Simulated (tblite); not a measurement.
Parent: `[F:1][Si@@H:2]([CH2:3][CH2:4][SiH3:5])[P:6]([SiH3:7])[SiH3:8]` with F1–Si2–C3–C4 86°, Si2–C3–C4–Si5 -70°, F1–Si2–P6–Si7 168°, C2H14FPSi4.

Structures optimised with GFN2-xTB, isolated species. One conformer each, not checked by frequencies here.

```json
{"coordinate of the parent": "F1–Si2", "value": "1.618 Å"}
{"coordinate of the parent": "Si2–C3", "value": "1.898 Å"}
{"coordinate of the parent": "C3–C4", "value": "1.529 Å"}
{"coordinate of the parent": "C4–Si5", "value": "1.904 Å"}
{"coordinate of the parent": "Si2–P6", "value": "2.219 Å"}
{"coordinate of the parent": "P6–Si7", "value": "2.225 Å"}
{"coordinate of the parent": "P6–Si8", "value": "2.229 Å"}
{"coordinate of the parent": "F1–Si2–C3", "value": "109.2°"}
{"coordinate of the parent": "F1–Si2–P6", "value": "106.4°"}
{"coordinate of the parent": "C3–Si2–P6", "value": "111.1°"}
{"coordinate of the parent": "Si2–C3–C4", "value": "114.4°"}
{"coordinate of the parent": "C3–C4–Si5", "value": "114.0°"}
{"coordinate of the parent": "Si2–P6–Si7", "value": "99.9°"}
{"coordinate of the parent": "Si2–P6–Si8", "value": "100.3°"}
{"coordinate of the parent": "Si7–P6–Si8", "value": "103.0°"}
```

Question: How does the shared frame change in `[F:1][Si@H:2]([CH2:3][SiH2:4][SiH3:5])[P:6]([SiH3:7])[SiH3:8]` with F1–Si2–C3–Si4 61°, Si2–C3–Si4–Si5 -64°, F1–Si2–P6–Si7 -63°, CH14FPSi5? Atoms pair as F1 = F1, Si2 = Si2, C3 = C3, P6 = P6, Si7 = Si8, Si8 = Si7 (parent first).

Answer: 
| parent | relative | value in the relative | change |
| --- | --- | --- | --- |
| F1–Si2 | F1–Si2 | 1.619 Å | +0.001 |
| Si2–C3 | Si2–C3 | 1.886 Å | -0.012 |
| Si2–P6 | Si2–P6 | 2.221 Å | +0.002 |
| P6–Si7 | P6–Si8 | 2.223 Å | -0.002 |
| P6–Si8 | P6–Si7 | 2.228 Å | -0.001 |
| F1–Si2–C3 | F1–Si2–C3 | 107.4° | -1.8 |
| F1–Si2–P6 | F1–Si2–P6 | 106.8° | +0.4 |
| C3–Si2–P6 | C3–Si2–P6 | 111.0° | -0.1 |
| Si2–P6–Si7 | Si2–P6–Si8 | 99.3° | -0.6 |
| Si2–P6–Si8 | Si2–P6–Si7 | 101.0° | +0.7 |
| Si7–P6–Si8 | Si8–P6–Si7 | 102.7° | -0.3 |

Of the parent's bonds, Si2–C3 changes most (-0.012 Å). Bonds of the relative outside the shared frame: C3–Si4 1.908, Si4–Si5 2.309 Å. Point group C1 → C1.

Question: How does the shared frame change in `[CH3:1][CH2:2][CH2:3][Si@@H:4]([F:5])[P:6]([SiH3:7])[SiH3:8]` with C1–C2–C3–Si4 -179°, C2–C3–Si4–F5 63°, C3–Si4–P6–Si7 76°, C3H14FPSi3? Atoms pair as F1 = F5, Si2 = Si4, C3 = C3, C4 = C2, P6 = P6, Si7 = Si7, Si8 = Si8 (parent first).

Answer: 
```json
{"parent": "F1–Si2", "relative": "F5–Si4", "value in the relative": "1.617 Å", "change": "-0.001"}
{"parent": "Si2–C3", "relative": "Si4–C3", "value in the relative": "1.894 Å", "change": "-0.004"}
{"parent": "C3–C4", "relative": "C3–C2", "value in the relative": "1.526 Å", "change": "-0.003"}
{"parent": "Si2–P6", "relative": "Si4–P6", "value in the relative": "2.220 Å", "change": "+0.001"}
{"parent": "P6–Si7", "relative": "P6–Si7", "value in the relative": "2.225 Å", "change": "0.000"}
{"parent": "P6–Si8", "relative": "P6–Si8", "value in the relative": "2.228 Å", "change": "-0.001"}
{"parent": "F1–Si2–C3", "relative": "F5–Si4–C3", "value in the relative": "107.9°", "change": "-1.3"}
{"parent": "F1–Si2–P6", "relative": "F5–Si4–P6", "value in the relative": "106.4°", "change": "0.0"}
{"parent": "C3–Si2–P6", "relative": "C3–Si4–P6", "value in the relative": "110.2°", "change": "-0.9"}
{"parent": "Si2–C3–C4", "relative": "Si4–C3–C2", "value in the relative": "113.0°", "change": "-1.4"}
{"parent": "Si2–P6–Si7", "relative": "Si4–P6–Si7", "value in the relative": "100.6°", "change": "+0.7"}
{"parent": "Si2–P6–Si8", "relative": "Si4–P6–Si8", "value in the relative": "100.2°", "change": "-0.1"}
{"parent": "Si7–P6–Si8", "relative": "Si7–P6–Si8", "value in the relative": "102.9°", "change": "-0.1"}
```

Of the parent's bonds, Si2–C3 and C3–C4 change most and about equally (-0.004 to -0.003 Å). Bonds of the relative outside the shared frame: C1–C2 1.524 Å. Point group C1 → C1.

These are computed values.

Timing: 3 timed runs behind this (GFN2-xTB geometry optimisation; inputs of 22 atoms) needed 1.4 to 3.5 s of wall time each, on one thread of Arm Neoverse N1. The hosts were shared, so the times are rough.
